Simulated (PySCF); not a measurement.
Two species compared at the same levels of theory.

First species: C5H13OPSi.
SMILES: `C[Si@H]1CC[P@H](=O)CC1`

Second species: C2H8O2Si.
InChI=1S/C2H8O2Si/c1-3-2-4-5/h2H2,1,5H3

Levels: CAM-B3LYP/def2-SVPD for HOMO energy, LUMO energy, HOMO–LUMO gap and static isotropic polarisability; TDDFT CAM-B3LYP/def2-SVPD for lowest singlet excitation. Geometries: PBE0-D3(BJ)/def2-SVP. Each species is one conformer at its optimised geometry, gas phase, non-relativistic unless stated. Electronic properties by PySCF.

Dipoles, sizes and rotational constants follow the conformer. The torsions of the flexible species, by atom-mapped SMILES:
- `[CH3:1][O:2][CH2:3][O:4][SiH3:5]`: C1–O2–C3–O4 -71°, O2–C3–O4–Si5 -52°

The conformers of `C[Si@H]1CC[P@H](=O)CC1` aren't listed.

Values for the first species:

- HOMO energy: -8.87 eV
- LUMO energy: 0.94 eV
- HOMO–LUMO gap: 9.81 eV
- Lowest singlet excitation: 7.10 eV
- Static isotropic polarisability: 107.6 au

Task: Estimate the same properties for the second species, and the change in each.

Result: 
```json
{"property": "HOMO energy", "first": "-8.87 eV", "second": "-9.65 eV", "second less first": "-0.78 eV"}
{"property": "LUMO energy", "first": "0.94 eV", "second": "1.15 eV", "second less first": "+0.21 eV"}
{"property": "HOMO–LUMO gap", "first": "9.81 eV", "second": "10.80 eV", "second less first": "+0.99 eV"}
{"property": "lowest singlet excitation", "first": "7.10 eV", "second": "7.54 eV", "second less first": "+0.44 eV"}
{"property": "static isotropic polarisability", "first": "107.6 au", "second": "61.1 au", "second less first": "-46.5 au"}
```

On the first: No computed singlet falls in the visible range (750 to 380 nm, 1.65 to 3.26 eV); S1 lies 3.84 eV above its blue end. The polarisability is 15.94 Å³ as a volume (1 au = 0.148185 Å³), or 1.34 au for each of the 80 electrons.

On the second: The principal polarisabilities are 54.9, 60.2 and 68.2 au; their mean is the isotropic value. The polarisability is 9.05 Å³ as a volume (1 au = 0.148185 Å³), or 1.22 au for each of the 50 electrons.

Of two timed runs behind this (TDDFT CAM-B3LYP/def2-SVPD; inputs of 13 to 21 atoms), the shorter needed 29 s of wall time and the longer 12 min, on one thread of Arm Neoverse N1 or Intel Xeon Platinum 8259CL. The hosts were shared with other jobs.
